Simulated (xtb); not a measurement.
C₃H₇O (SMILES [CH2]COC), doublet, geometry from GFN2-xTB.

xtb was given this input:
```
$ xtb mol.xyz --gfn 2 --uhf 1 --etemp 5000 --json

# file mol.xyz
11

O     -0.04888471    -0.67223206     0.06807397
C     -0.05570954     0.72754744    -0.05659302
C      1.22552848    -1.23619647    -0.08169678
C     -1.41454210     1.25589409     0.10965413
H      0.63394195     1.17647237     0.69219054
H      0.36058092     1.02033849    -1.04593889
H      1.10629343    -2.31142651     0.03364220
H      1.64551219    -1.02047035    -1.07312140
H      1.92143774    -0.86287170     0.68131421
H     -2.22288454     0.58182199     0.29733567
H     -1.58546504     2.31052188     0.04179988
```

Question: What does this run give for the partial charges in atom order, total energy (a free energy at this electronic temperature), dipole moment?

Answer: 
```json
{
  "partial_charges_in_atom_order": "O1 -0.30, C2 0.10, C3 0.04, C4 -0.13, H5 0.03, H6 0.03, H7 0.06, H8 0.03, H9 0.03, H10 0.06, H11 0.04",
  "total energy (a free energy at this electronic temperature)": "-13.9546 Eh",
  "dipole_moment": "1.93 D"
}
```
